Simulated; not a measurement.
Problem. Species: Cf XII. Configuration: [Hg] 5f5 6p2 (the NIST ground configuration). Calculated with a radial shooting solver on a logarithmic mesh with Libxc functionals: scalar-relativistic Kohn-Sham, XLYP, spin-polarised, spherical densities, point nucleus; open shells are filled with parallel spins first (spin-orbit coupling, left out, can overturn this in heavy ions). Some entries of the table are withheld. Estimate them.

| orbital | occ. | eigenvalue (hartree) | <r> (bohr) | r(max) (bohr) |
|---|---|---|---|---|
| 1s up | 1 | -4999.452 | 0.01236 | 0.007183 |
| 1s down | 1 | -4999.446 | 0.01236 | 0.007183 |
| 2s up | 1 | -963.6569 | 0.05189 | 0.04360 |
| 2s down | 1 | -963.6531 | 0.05189 | 0.04360 |
| 2p up | 3 | -781.1657 | 0.04935 | 0.03806 |
| 2p down | 3 | -781.1604 | 0.04935 | 0.03806 |
| 3s up | 1 | -253.2631 | 0.1341 | 0.1240 |
| 3s down | 1 | -253.2262 | 0.1341 | 0.1240 |
| 3p up | 3 | -203.4105 | 0.1400 | 0.1286 |
| 3p down | 3 | -203.3713 | 0.1400 | 0.1286 |
| 3d up | 5 | -164.6726 | 0.1278 | 0.1055 |
| 3d down | 5 | -164.6410 | 0.1278 | 0.1055 |
| 4s up | 1 | -71.86754 | 0.2885 | 0.2753 |
| 4s down | 1 | -71.84101 | 0.2885 | 0.2753 |
| 4p up | 3 | -55.63822 | 0.3139 | 0.2977 |
| 4p down | 3 | -55.61516 | 0.3138 | 0.2977 |
| 4d up | 5 | -40.89045 | 0.3245 | 0.3002 |
| 4d down | 5 | -40.86470 | 0.3244 | 0.3002 |
| 4f up | 7 | -25.80149 | 0.3152 | 0.2574 |
| 4f down | 7 | -25.76359 | 0.3151 | 0.2575 |
| 5s up | 1 | -21.58956 | 0.5865 | 0.5621 |
| 5s down | 1 | -21.47390 | 0.5852 | 0.5613 |
| 5p up | 3 | -16.38803 | 0.6615 | 0.6278 |
| 5p down | 3 | -16.24560 | 0.6597 | 0.6267 |
| 5d up | 5 | -11.31449 | 0.7544 | 0.6981 |
| 5d down | 5 | -11.14881 | 0.7517 | 0.6962 |
| 6s up | 1 | -8.11849 | 1.171 | 1.126 |
| 6s down | 1 | -7.92450 | 1.177 | 1.125 |
| 6p up | 2 | -6.53095 | 1.347 | 1.294 |
| 5f up | 5 | -6.49290 | 0.9411 | 0.8204 |
| 6p down | 0 | -6.36098 | 1.362 | 1.299 |
| 5f down | 0 | -6.30611 | 0.9404 | 0.8159 |
| 6d up | 0 | -4.90189 | 1.603 | 1.536 |
| 6d down | 0 | -4.78396 | 1.636 | 1.558 |
| 7s up | 0 | -4.22997 | 2.078 | 2.091 |
| 7s down | 0 | -4.18636 | 2.096 | 2.113 |
| 7p up | 0 | (1) | 2.341 | 2.383 |
| 6f up | 0 | -3.37477 | 2.055 | 2.007 |
| 6f down | 0 | -3.32555 | 2.092 | 2.050 |

Solution. 
(1) 7p up eigenvalue (hartree): -3.59240

The run behind this took 0.49 s on one thread (processor not recorded).
